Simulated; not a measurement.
Consider the formal exchange of groups at the Si–N bond: `OBN[SiH3]` + `OCO` → `OC(O)[SiH3]` + `NBO`.

Program: an electronic-structure code. Geometries: PBE0-D4/def2-TZVP. ΔE: electronic, gas phase. CBS: MP2 limit from def2 TZ/QZ plus the TZ coupled-cluster correction, frozen cores. This one scheme is used for every species. Functionals use def2-TZVPP. B3LYP here is the variant with VWN-RPA as its local correlation; programs differ in this. Each species was taken in one conformer, which may not be the lowest.

`OBN[SiH3]`:

Cartesian coordinates in Å:
```
O 0.486 1.619 -0.628
B 0.551 1.042 0.611
N 0.065 -0.275 0.735
Si -0.612 -1.235 -0.551
H 0.830 2.513 -0.651
H 1.002 1.634 1.554
H 0.115 -0.695 1.649
H 0.373 -1.467 -1.637
H -1.819 -0.597 -1.133
H -0.991 -2.541 0.050
```

`OCO`:

```xyz
7

O     0.329    0.406   -1.101
C     0.323    0.047    0.249
O    -0.898   -0.489    0.663
H     0.177   -0.389   -1.620
H     0.574    0.964    0.792
H     1.067   -0.726    0.471
H    -1.573    0.187    0.546
```

`OC(O)[SiH3]`:

Z-matrix (Å, degrees):
```
C
O 1 1.409
Si 1 1.910 2 112.0
O 1 1.404 2 112.1 3 -120.7
H 1 1.098 2 104.0 3 119.4
H 2 0.963 1 108.1 3 57.2
H 3 1.489 1 107.3 2 -54.7
H 3 1.484 1 111.7 2 -175.5
H 3 1.485 1 108.7 2 63.3
H 4 0.964 1 108.2 2 -60.5
```

`NBO`:

Cartesian coordinates in Å:
```
N -0.450 0.967 -0.066
B 0.002 -0.326 0.212
O 0.944 -0.885 -0.613
H -0.113 1.504 -0.846
H -1.137 1.433 0.497
H -0.436 -0.923 1.158
H 1.190 -1.769 -0.342
```

(1) Is it downhill or uphill in electronic energy at CCSD(T)/CBS, and by how much? (Best estimate.)

(2) What do these levels give: PBE-D4, B3LYP-D4, ωB97X-V, ωB97M-V, PBE, HF/def2-TZVPP, MP2/def2-TZVPP, CCSD(T)/def2-TZVPP, HF/def2-QZVPP, MP2/def2-QZVPP, SCS-MP2/def2-QZVPP, HF/CBS(def2)? (An estimate is asked.)

Largest T1 diagnostic among the species: 0.012.

## Answers

(1) The calculation gave: Uphill: ΔE = +76.3 kJ/mol.

(2) The program gave: PBE-D4 62.0, B3LYP-D4 72.6, ωB97X-V 72.9, ωB97M-V 72.4, PBE 61.7, HF/def2-TZVPP 91.4, MP2/def2-TZVPP 80.3, CCSD(T)/def2-TZVPP 77.1, HF/def2-QZVPP 92.2, MP2/def2-QZVPP 80.1, SCS-MP2/def2-QZVPP 81.6, HF/CBS(def2) 92.3 kJ/mol.

In def2-TZVPP, CCSD(T) changes the Hartree–Fock value by −14.4 kJ/mol (the triples alone add −2.2 kJ/mol) and MP2 changes it by −11.2 kJ/mol. From PBE to PBE0 (25 % exact exchange), in def2-TZVPP and without D4, ΔE moves by +7.3 kJ/mol.

Wall times of runs on species here (7 to 10 atoms): PBE-D4/def2-TZVPP single point (4 runs), 1.1 to 3.3 s each; B3LYP-D4/def2-TZVPP single point (4 runs), 1.3 to 5.5 s each; B97M-V/def2-TZVPP single point (3 runs), 3.8 to 13 s each; wB97M-V/def2-TZVPP single point (4 runs), 3.4 to 15 s each; MP2/def2-QZVPP single point (2 runs), 18 to 27 s each; PBE0-D4/def2-TZVP vibrational analysis (3 runs), 62 s to 2.6 min each. They ran on 2 threads of various AMD EPYC, Arm Neoverse and Intel Xeon processors (where recorded). Some hosts were shared with other jobs. The program was a development build.
